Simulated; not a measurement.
Consider the formal exchange of groups at a C–C bond: `C#CC(=O)OC` + `FC(F)F` → `COC(=O)C(F)(F)F` + `C#C`.

Calculated with an electronic-structure code (gas phase, PBE0-D4/def2-TZVP geometries, no zero-point term in ΔE). CCSD(T)/CBS is the MP2 limit (def2-TZVPP, def2-QZVPP) plus CCSD(T) − MP2 in def2-TZVPP, frozen cores. This one scheme is used for every species. Functionals use def2-TZVPP. B3LYP here is the variant with VWN-RPA as its local correlation; programs differ in this. HSE06 is defined as in plane-wave codes.

`C#CC(=O)OC`:

```xyz
10

C     0.210   -2.390    1.647
C    -0.050   -1.381    1.054
C    -0.424   -0.162    0.373
O    -1.458    0.420    0.561
O     0.525    0.223   -0.480
C     0.235    1.423   -1.195
H     0.441   -3.287    2.173
H     0.098    2.256   -0.505
H    -0.672    1.303   -1.789
H     1.095    1.595   -1.838
```

`FC(F)F`:

```xyz
5

F    -0.456    0.896   -0.843
C     0.045    0.025    0.031
F    -0.931   -0.360    0.851
F     0.481   -1.041   -0.637
H     0.861    0.480    0.598
```

`COC(=O)C(F)(F)F`:

Cartesian coordinates in Å:
```
C 0.449 0.739 1.672
O 0.439 0.552 0.254
C -0.339 -0.421 -0.181
O -1.022 -1.145 0.478
C -0.249 -0.509 -1.720
F 1.004 -0.762 -2.100
F -1.029 -1.474 -2.173
F -0.629 0.642 -2.277
H 1.126 1.569 1.853
H 0.803 -0.165 2.167
H -0.555 0.974 2.027
```

`C#C`:

```xyz
4

C     0.330    0.204    0.456
C    -0.330   -0.204   -0.456
H     0.917    0.566    1.267
H    -0.917   -0.566   -1.267
```

```csv
level,ΔE (eV)
B97M-V,0.28
B3LYP-D4,0.30
HSE06-D4,0.30
r2SCAN,0.27
r2SCANh,0.26
HF/def2-SVP,0.25
HF/def2-TZVPP,0.24
MP2/def2-QZVPP,0.31
```

(1) What does CCSD(T)/CBS give? (Best estimate.)

Largest T1 diagnostic among the species: 0.016.

## Answers

(1) The program gave: +0.24 eV. The listed levels differ from it by 0.04, 0.06, 0.06, 0.03, 0.02, 0.01, 0.00, 0.07 eV.

From PBE to PBE0 (25 % exact exchange), in def2-TZVPP and without D4, ΔE moves by −0.04 eV. At CCSD(T), def2-SVP lies −0.03 eV from the extrapolated value and def2-TZVPP +0.00 eV.

CCSD(T)/CBS has its own doubt, a few kJ/mol and more with outer-core shells, so smaller differences from it don't rank the levels.

Wall times of runs on species here (4 to 11 atoms): PBE0-D4/def2-TZVPP single point (4 runs), 0.4 to 1.9 s each on 2 to 4 threads, plus one NVIDIA H100 GPU for one of the runs; PBE0-D4/def2-TZVP vibrational analysis (4 runs), 6 to 95 s each on 2 to 4 threads, plus one NVIDIA H100 GPU for one of the runs. They ran on various AMD EPYC, Arm Neoverse and Intel Xeon processors (where recorded). Some hosts and some GPUs were shared with other jobs. The program was a development build.
